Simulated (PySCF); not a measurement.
**Question.** Give a PBE0-D3(BJ)/def2-SVP geometry of InChI=1S/C5H6F2/c6-2-5-1-3(5)4(5)7/h3-4H,1-2H2/t3-,4+,5+/m1/s1.

**Answer.** 
```xyz
13
C5H6F2 angstrom
F      2.0325    1.1702   -0.8633
C      1.5243    0.2213   -0.0087
C      0.1528   -0.1658   -0.4273
C     -1.0903   -0.3411    0.3843
C     -1.0597    0.6672   -0.7162
C     -0.4590   -0.1739   -1.7667
F     -1.1148   -1.2737   -2.2407
H      1.5008    0.6359    1.0145
H      2.2048   -0.6473   -0.0151
H     -1.0620    0.0519    1.4076
H     -1.6800   -1.2565    0.2642
H     -1.1975    1.7475   -0.6715
H      0.0939    0.3276   -2.5686
```

Any rigid rotation of these coordinates is as good. Atoms count from 1 in this order. Of the pairs four or more bonds apart, F7···H11 is among the closest relative to their van der Waals radii: 2.57 Å, 96 % of the sum of Bondi's values. The 3-membered ring C3–C5–C6 has internal angles of 59.4° to 61.2°. The 3-membered ring C3–C4–C5 has internal angles of 59.8° to 60.2°. The C–C distances run from 1.472 Å (C3–C6, drawn single) to 1.499 Å (C3–C5, drawn single), a spread of 0.027 Å.

Bonds between heavy atoms (Å): F1–C2 1.374, C2–C3 1.485, C3–C4 1.495, C4–C5 1.493, C5–C6 1.474, C6–F7 1.365, C3–C5 1.499, C3–C6 1.472.

Computed with PBE0-D3(BJ)/def2-SVP geometry optimisation, gas phase (PySCF 2.14.0).

Point group: C1 (no symmetry element, even within 0.4 Å). No frequency check. The numbers are those of one conformer (F1–C2–C3–C4 -135°).

Time: 49 s wall; peak memory 0.51 GiB. Hardware: one thread, Arm Neoverse V2 (aarch64), no GPU (shared host). That covers the optimisation of the geometry.
